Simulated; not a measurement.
# Ligand exchange: C4H9Cl + C2H11NSi2 → C4H11N + C2H9ClSi2

Species: C4H9Cl (2-chloro-2-methylpropane) `CC(C)(C)Cl`, singlet; C2H11NSi2 `CC[SiH](N)[SiH3]`, singlet; C4H11N (tert-butylamine) `CC(C)(C)N`, singlet; C2H9ClSi2 `CC[SiH]([SiH3])Cl`, singlet. The partners trade Cl for NH2: C–Cl and Si–NH2 bonds give way to C–NH2 and Si–Cl.

Shapes, held fixed at every level: PBE0-D4/def2-TZVP. Flexible molecules stand in one conformer, not always the lowest. Programs: an electronic-structure code. Electronic energies: no zero-point or thermal term.

| level | kind | ΔE (kJ/mol) | less CCSD(T)/CBS estimate |
| --- | --- | --- | --- |
| PBE-D4/def2-TZVPP | GGA | -40.6 | -0.7 |
| r2SCAN-D4/def2-TZVPP | meta-GGA | -40.1 | -0.2 |
| B3LYP-D4/def2-TZVPP | global hybrid | -38.0 | +1.9 |
| B2PLYP/def2-TZVPP | double hybrid | -38.6 | +1.3 |
| CCSD(T)/def2-TZVPP | coupled cluster or CI | -40.2 | -0.3 |
| CCSD/def2-TZVPP | coupled cluster or CI | -41.4 | -1.5 |
| CCSD(T)/CBS estimate | coupled cluster or CI | -39.9 | 0.0 |

The highest level, CCSD(T)/CBS estimate, gives ΔE = -39.9 kJ/mol; the levels span -41.4 to -38.0. The column of differences is taken from that level and isn't an error. No measured value is set beside it here. The CBS estimate extrapolates MP2 from def2-TZVPP and def2-QZVPP and adds CCSD(T) − MP2 in the triple-zeta set, cores frozen.

Timing: 23 of the runs behind this (inputs of 14 to 16 atoms) took 2 s to 10 min of wall time each (median 7 s), on 2 to 4 threads of AMD EPYC 7R13 or Intel Xeon 6975P-C (where recorded), plus one NVIDIA H100 GPU for 11 of the runs. Some hosts and some GPUs were shared, and the program was a development build.
